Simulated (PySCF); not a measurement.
Computed vibrations of Tm(CH3)3

Tm(CH3)3 (singlet in the valence; each metal's 4f electrons, 12 of them, lie in its core potential, out of spins and levels). PySCF 2.14.0, RKS PBE0, Tm lcecp-1-SVP with ECP58, C def2-SVP, H def2-SVP; non-relativistic Hamiltonian with scalar-relativistic core potentials where named; density fitting; no spin-orbit coupling. Central differences of gradients.

```xyz
13

Tm    0.0000    0.0000    0.0000
C     2.3560   -0.0068    0.0000
H     2.7905    0.5126   -0.8779
H     2.7905    0.5126    0.8779
H     2.7980   -1.0222    0.0000
C    -1.1722    2.0438    0.0000
H    -1.8392    2.1603   -0.8779
H    -1.8392    2.1603    0.8779
H    -0.5137    2.9343    0.0000
C    -1.1839   -2.0370    0.0000
H    -0.9513   -2.6730   -0.8779
H    -0.9513   -2.6730    0.8779
H    -2.2843   -1.9120    0.0000
```

Run from Python with OMP_NUM_THREADS=2. Where DIIS fails, smearing, a level shift and second-order steps follow.
It took 94 s on 2 threads of Arm Neoverse V1, with other jobs on the host.

(1) What are the harmonic wavenumbers and infrared intensities?

(2) Is this a minimum?

An lcecp potential fixes the number of 4f electrons, so in runs with it no electron can move into or out of that shell.

## Answers

(1) Modes are labelled in C3h; negative numbers are unstable modes, those under 60 cm⁻¹ near the noise; a finer grid moves soft modes by up to 10 cm⁻¹.
```
cm⁻¹  km/mol  symmetry
 -76       –       a''
 -67       –       e''
 -67       –       e''
 -51       –       a''
  95     0.6        e'
  95     0.6        e'
 350     0.0        a'
 359     0.0       e''
 359     0.0       e''
 379   166.2       a''
 399    37.1        e'
 399    37.1        e'
 431     0.0        a'
 498    93.6        e'
 498    93.6        e'
1154    30.3        e'
1154    30.3        e'
1156     0.0        a'
1405     3.9        e'
1405     3.9        e'
1406     0.0        a'
1407     1.6       a''
1410     0.0       e''
1410     0.0       e''
2993     9.7        e'
2993     9.7        e'
2995     0.0        a'
3078     0.0       e''
3078     0.0       e''
3078    60.3       a''
3090     0.0        a'
3091    28.2        e'
3091    28.2        e'
```

(2) No: 4 unstable; the lowest moves the atoms so:
```
Tm   0.00  0.00 -0.02
C    0.00  0.00  0.07
H    0.01 -0.28 -0.09
H   -0.01  0.28 -0.09
H    0.00  0.00  0.39
C    0.00  0.00  0.07
H    0.24  0.15 -0.09
H   -0.24 -0.15 -0.09
H    0.00  0.00  0.39
C    0.00  0.00  0.07
H   -0.25  0.13 -0.09
H    0.25 -0.13 -0.09
H    0.00  0.00  0.39
```
